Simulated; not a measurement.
Am+, configuration [Rn] 5f7 7s1. Method: non-relativistic Kohn-Sham, exchange-only B88, spin-polarised, spherical densities, point nucleus; open shells are filled with parallel spins first (spin-orbit coupling, left out, can overturn this in heavy ions); relativity is left out, which matters for an element this heavy; computed with a radial shooting solver on a logarithmic mesh with Libxc functionals.

Radial electron density D(r) = 4 pi r^2 rho(r):

```
   r/bohr * D(r) (the largest magnitude, 178, reaches the edge; | marks zero)
 0.001635 |    *
 0.001918 |     *
 0.002269 |       *
 0.002663 |         *
 0.003125 |            *
 0.003667 |               *
 0.004304 |                   *
  0.00505 |                       *
 0.005974 |                           *
 0.007011 |                               *
 0.008228 |                                  *
 0.009655 |                                    *
  0.01133 |                                     *
   0.0133 |                                     *
  0.01573 |                                    *
  0.01846 |                                   *
  0.02166 |                                   *
  0.02542 |                                     *
  0.02983 |                                         *
  0.03529 |                                               *
  0.04141 |                                                    *
  0.04859 |                                                      *
  0.05702 |                                                    *
  0.06692 |                                                 *
  0.07853 |                                              *
   0.0929 |                                                *
    0.109 |                                                   *
   0.1279 |                                                     *
   0.1501 |                                                *
   0.1762 |                                        *
   0.2067 |                                   *
   0.2446 |                                     *
    0.287 |                                       *
   0.3368 |                                    *
   0.3952 |                         *
   0.4638 |                *
   0.5487 |            *
   0.6439 |            *
   0.7556 |            *
   0.8867 |         *
    1.041 |      *
    1.221 |    *
    1.444 |   *
    1.695 |  *
    1.989 | *
    2.334 |*
    2.739 |*
    3.215 *
    3.803 *
    4.463 *
    5.237 *
    6.146 *
    7.212 *
    8.463 *
    10.01 *
    11.75 *
```

D(r) has 5 maxima, at r = 0.0120, 0.0490, 0.123, 0.287, 0.660 bohr, and minima at 0.0202, 0.0811, 0.212, 0.576 bohr, inside which lie 1.90, 11.47, 30.95, 62.40 electrons.

Cost: the calculation behind this took 0.74 s (wall time) on one thread (processor not recorded).
